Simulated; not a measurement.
A set of 12 reactions (group exchange), with CCSD(T)/CBS values in kJ/mol:

```
                                                                reaction      ΔE
                   `FC[SiH2][SiH3]` + `[SnH4]` → `FC[SiH2][SnH3]` + SiH₄   -31.5
                      `C[SiH]([AlH2])Cl` + CH₄ → `C[SiH](C)[AlH2]` + HCl   111.0
             `F[C@H]1C[Si@@H]1Br` + SiH₄ → `F[C@H]1C[Si@H]1[SiH3]` + HBr    79.3
                       `C#C[Se][SiH3]` + `BCl` → `[SiH3][Se]BCl` + `C#C`  -116.4
      `[NH2][Ga]([SH])[SH]` + `F[SiH3]` → `[NH2][Ga]([SH])[SiH2]F` + H₂S    75.7
           `B[SiH2]N` + `[AlH2][CH2]OCS` → `N[SiH2]B[CH2][AlH2]` + `OCS`  -169.5
                 `C=C[SiH2]N[SiH2]O` + `CI` → `O[SiH2]N[SiH3]` + `C=CCI`    30.1
      `[CH3][AlH][B](C)F` + `F/C=C\I` → `[CH3][AlH]/[CH]=C/I` + `CB(F)F`  -311.2
      `[OH][Zr]([OH])([F])[I]` + `C#C` → `C#[C][Zr]([OH])([OH])[F]` + HI   127.3
               `c1ccc(CCc2ccccc2)cc1` + CH₄ → `Cc1ccccc1` + `CCc1ccccc1`    16.1
    `CC[CH2][SnH3]` + `C[CH2][GeH]` → `C[CH2][Ge][CH2]C` + `[CH3][SnH3]`   -34.8
`[CH3][AlH][C](=N)[SeH]` + `[AlH3]` → `[AlH2][SeH]` + `[CH3][AlH][CH]=N`  -136.1
```

Program: an electronic-structure code. Geometries: PBE0-D4/def2-TZVP. ΔE: electronic, gas phase. CCSD(T)/CBS is the MP2 limit (def2-TZVPP, def2-QZVPP) plus CCSD(T) − MP2 in def2-TZVPP, frozen cores. This one scheme is used for every species. Double bonds are as drawn, so ΔE can hold a change between cis and trans. Functionals use def2-TZVPP. B3LYP here is the variant with VWN-RPA as its local correlation; programs differ in this. Elements past krypton have def2 core potentials. For Br, Ga, Ge, I, Se, Sn, Zr outer-core shells are correlated without core-valence functions, which leaves a few kJ/mol of doubt a bond. Scalar relativity is left out up to krypton. One conformer a species, not always the lowest. Close contacts that the SMILES don't draw, and that count in the energies: H···Al 1.86 Å in `N[SiH2]B[CH2][AlH2]`.

Task: Give the mean, mean absolute and largest difference (level minus CCSD(T)/CBS, kJ/mol) for: PBE0-D4, ωB97M-V, PBE, PBE0, B3LYP, HF/def2-TZVPP, MP2/def2-TZVPP, CCSD/def2-TZVPP, CCSD(T)/def2-TZVPP, HF/def2-QZVPP, MP2/def2-QZVPP, HF/CBS(def2), MP2/CBS(def2), CCSD/CBS(def2). (Best estimate.)

Result: the program gave:
```json
{"level": "PBE0-D4", "mean": "0.4", "mean absolute": "5.8", "largest": "16.1"}
{"level": "ωB97M-V", "mean": "1.6", "mean absolute": "2.8", "largest": "6.9"}
{"level": "PBE", "mean": "-0.9", "mean absolute": "10.5", "largest": "26.5"}
{"level": "PBE0", "mean": "-0.5", "mean absolute": "6.5", "largest": "17.0"}
{"level": "B3LYP", "mean": "2.2", "mean absolute": "8.2", "largest": "21.7"}
{"level": "HF/def2-TZVPP", "mean": "7.8", "mean absolute": "16.0", "largest": "59.9"}
{"level": "MP2/def2-TZVPP", "mean": "0.9", "mean absolute": "5.6", "largest": "-16.3"}
{"level": "CCSD/def2-TZVPP", "mean": "0.9", "mean absolute": "4.0", "largest": "12.3"}
{"level": "CCSD(T)/def2-TZVPP", "mean": "0.4", "mean absolute": "3.0", "largest": "-6.8"}
{"level": "HF/def2-QZVPP", "mean": "8.0", "mean absolute": "16.1", "largest": "59.4"}
{"level": "MP2/def2-QZVPP", "mean": "0.8", "mean absolute": "6.4", "largest": "-16.7"}
{"level": "HF/CBS(def2)", "mean": "8.0", "mean absolute": "16.2", "largest": "59.4"}
{"level": "MP2/CBS(def2)", "mean": "0.6", "mean absolute": "6.8", "largest": "-16.9"}
{"level": "CCSD/CBS(def2)", "mean": "0.5", "mean absolute": "2.2", "largest": "8.6"}
```

The largest T1 diagnostic in the set is 0.017, for `C#[C][Zr]([OH])([OH])[F]` (customary mark 0.02).

CCSD(T)/CBS is a level of theory with its own doubt, and the functionals carry their triple-zeta basis error, so these figures describe this set and don't rank the functionals.

Wall-clock times of runs on species here (2 to 28 atoms): PBE0-D4/def2-TZVPP single point (45 runs), 0.2 to 20 s each on 2 to 10 threads, plus one NVIDIA H100 GPU for 5 of the runs; B97M-V/def2-TZVPP single point (30 runs), 0.55 to 20 s each on 2 to 10 threads, plus one NVIDIA H100 GPU for 4 of the runs; CCSD(T)/def2-QZVPP single point (13 runs), 0.95 to 63 s each on 2 to 4 threads, plus one NVIDIA H100 GPU for 2 of the runs; MP2/def2-QZVPP single point (32 runs), 4.7 to 36 s each on 2 to 10 threads, plus one NVIDIA H100 GPU for 5 of the runs; PBE0-D4/def2-TZVP vibrational analysis (28 runs), 1.5 s to 3.6 min each on 2 to 4 threads, plus one NVIDIA H100 GPU for 2 of the runs; CCSD(T)/def2-TZVPP single point (45 runs), 0.25 s to 14 min each on 2 to 10 threads, plus one NVIDIA H100 GPU for 6 of the runs. They ran on various AMD EPYC, Arm Neoverse and Intel Xeon processors (where recorded). Some hosts and some GPUs were shared, and the program was a development build.
